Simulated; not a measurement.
Reaction (substitution at a C–O bond): `C[O][Zn][O]C` + `[NH2][In]([F])[F]` → `C[NH][In]([F])[F]` + `C[O][Zn][OH]`

Isolated molecules relaxed with PBE0-D4/def2-TZVP; ΔE leaves out vibrations. CCSD(T)/CBS adds triple-zeta CCSD(T) − MP2 to the extrapolated MP2 energy (def2 sets, frozen cores). DFT in def2-TZVPP. B3LYP here is the variant with VWN-RPA as its local correlation; programs differ in this. Elements past krypton have def2 core potentials. For In outer-core shells are correlated without core-valence functions, which leaves a few kJ/mol of doubt a bond. Scalar relativity is left out up to krypton. One conformer a species, not always the lowest.

(1) Is it downhill or uphill in electronic energy at CCSD(T)/CBS, and by how much? (Best estimate.)

(2) What do these levels give: BLYP-D4, B97M-V, PBE0-D4, B3LYP-D4, CAM-B3LYP-D4, ωB97X-V, PBE0, CCSD/def2-SVP, MP2/def2-TZVPP, CCSD/def2-TZVPP, HF/CBS(def2), MP2/CBS(def2)? (Best estimate.)

Largest T1 diagnostic among the species: 0.017.

Answers

(1) The calculation gave: Downhill: ΔE = -5.6 kcal/mol.

(2) Computed: BLYP-D4 -3.9, B97M-V -3.5, PBE0-D4 -4.6, B3LYP-D4 -4.0, CAM-B3LYP-D4 -4.1, ωB97X-V -4.2, PBE0 -4.4, CCSD/def2-SVP -2.4, MP2/def2-TZVPP -5.9, CCSD/def2-TZVPP -4.7, HF/CBS(def2) -2.7, MP2/CBS(def2) -6.6 kcal/mol.

At CCSD(T), def2-SVP lies +3.2 kcal/mol from the extrapolated value and def2-TZVPP +0.8 kcal/mol. Leaving LDA and LC-ωPBE aside and taking each functional with its dispersion term where it has one, the values, not all of them listed here, spread over 1.4 kcal/mol, from PBE-QIDH to B97M-V. LDA lies −0.9 kcal/mol from PBE without D4. In def2-TZVPP, CCSD(T) changes the Hartree–Fock value by −2.3 kcal/mol (the triples alone add −0.1 kcal/mol) and MP2 by −3.3 kcal/mol.

Wall-clock times of runs on species here (6 to 11 atoms): BLYP-D4/def2-TZVPP single point (4 runs), 1.4 to 2.2 s each; CAM-B3LYP-D4/def2-TZVPP single point (4 runs), 2.5 to 4.2 s each; B97M-V/def2-TZVPP single point (4 runs), 5.5 to 11 s each; CCSD(T)/def2-TZVPP single point (2 runs), 64 s to 4.1 min each. They ran on 2 to 4 threads of Arm Neoverse V1 or Arm Neoverse V2 (where recorded). Some hosts were shared, and the program was a development build.
